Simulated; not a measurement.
All-electron atom: U3+ in [Xe] 4f14 5d10 5f3.25 6s1.75 6p6 (fractional occupations, a model configuration). Method: scalar-relativistic Kohn-Sham, r2SCAN, spin-polarised, spherical densities, finite nucleus; open shells are filled with parallel spins first (spin-orbit coupling, left out, can overturn this in heavy ions); meta-GGA in the generalised Kohn-Sham scheme; Fermi nuclear charge, rms radius 5.8571 fm; computed with a radial shooting solver on a logarithmic mesh with Libxc functionals.

X-ray form factor f0, the Fourier transform of the density (f0(0) = 89):

sin(theta)/lambda (1/angstrom)  f0 (electrons)
0.05                                    88.060
0.1                                     85.438
0.15                                    81.642
0.2                                     77.274
0.25                                    72.839
0.3                                     68.647
0.4                                     61.375
0.5                                     55.377
0.6                                     50.234
0.8                                     41.801
1                                       35.381
1.25                                    29.204
1.5                                     24.284
2                                       17.595

Time and hardware: the run behind this took 0.31 s (wall time) on one thread (processor not recorded).
